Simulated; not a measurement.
A geometry optimisation was started from the structure below. B4Si2, start arrangement: ladder, atoms in the order B-Si-Si-B-B-B.

```xyz
6

B     -0.9490    -1.8980     0.0000
Si     0.9490    -1.8980     0.0000
Si     0.9490     0.0000     0.0000
B     -0.9490     0.0000     0.0000
B     -0.9490     1.8980     0.0000
B      0.9490     1.8980     0.0000
```
Charge 0, spin multiplicity 1.

Q: Does this structure survive relaxation with B3LYP (VWN5)-D3(BJ)/def2-TZVP, restricted, and what comes out?

A: After 16 energy evaluations the energy has fallen by 151.8 kcal/mol and the atoms rearrange to a network that is planar, 9 bonds (1 B with 2 neighbours, 2 B with 3 neighbours, 1 B with 4 neighbours, 1 Si with 2 neighbours, 1 Si with 4 neighbours). Against the start: Newly counted as bonds: B1–Si3 (2.68 → 1.99 Å), B4–B6 (2.68 → 1.88 Å). The end point (Cs): minimum.

Final geometry:
```xyz
6

B     -0.4932    -1.2156     0.0185
Si     0.9300    -2.4345    -0.0126
Si     1.1781    -0.1446    -0.0300
B     -0.9745     0.3314     0.0237
B     -1.0483     1.8610     0.0189
B      0.4079     1.6023    -0.0185
```

Another start of this set ends 25.1 kcal/mol lower at this level (planar, 9 bonds (2 B with 3 neighbours, 2 B with 4 neighbours, 2 Si with 2 neighbours); C2h). The multiplicity was held at 1; other spin states were not compared, and one may lie lower. Bonds are judged by distance (1.2 times the sum of covalent radii, 1.32 for bridging hydrogen, 1.5 where pieces are held stiffly; atoms across a flat four-ring of two O, N, S or halogen bridges, and doubly bridged s-block atoms, are not joined).
